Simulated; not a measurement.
The numbers below are computed, except where a source is named.
Ionisation ladder of iron, from Fe22+ to Fe25+. Each ion is in the ground configuration listed by NIST, and IE = E(next ion) - E(this ion), with E = 0 for the bare nucleus. Code: a radial shooting solver on a logarithmic mesh with Libxc functionals. Model: scalar-relativistic Kohn-Sham, LDA (Slater exchange, VWN5 correlation), spin-polarised, spherical densities, finite nucleus; open shells are filled with parallel spins first; Fermi nuclear charge, rms radius 3.7377 fm.

[
 {"species": "Fe22+", "configuration": "[He] 2s2", "E (hartree)": "-810.36568", "IE, Delta-SCF (eV)": "1944.2", "IE, NIST (eV)": "1950", "kind": "semi-emp.", "error (eV)": "-6.2"},
 {"species": "Fe23+", "configuration": "[He] 2s1", "E (hartree)": "-738.91802", "IE, Delta-SCF (eV)": "2044.1", "IE, NIST (eV)": "2045.8", "kind": "theory", "error (eV)": "-1.7"},
 {"species": "Fe24+", "configuration": "[He]", "E (hartree)": "-663.79924", "IE, Delta-SCF (eV)": "8811.2", "IE, NIST (eV)": "8828.2", "kind": "theory", "error (eV)": "-17.0"},
 {"species": "Fe25+", "configuration": "1s1", "E (hartree)": "-339.99334", "IE, Delta-SCF (eV)": "9251.7", "IE, NIST (eV)": "9277.7", "kind": "theory", "error (eV)": "-26.0"}
]

Reference values: NIST Atomic Spectra Database (exp. = measured, semi-emp. = semi-empirical, theory = theoretical value adopted there). Errors are taken from the NIST values before rounding. The ionisation energy per charge of the ion left behind rises most, in proportion, at Fe24+ ([He]), from 85.170 to 352.45 eV.

Cost: 4 timed runs behind this needed 0.02 to 0.04 s of wall time each, on one thread (processor not recorded).
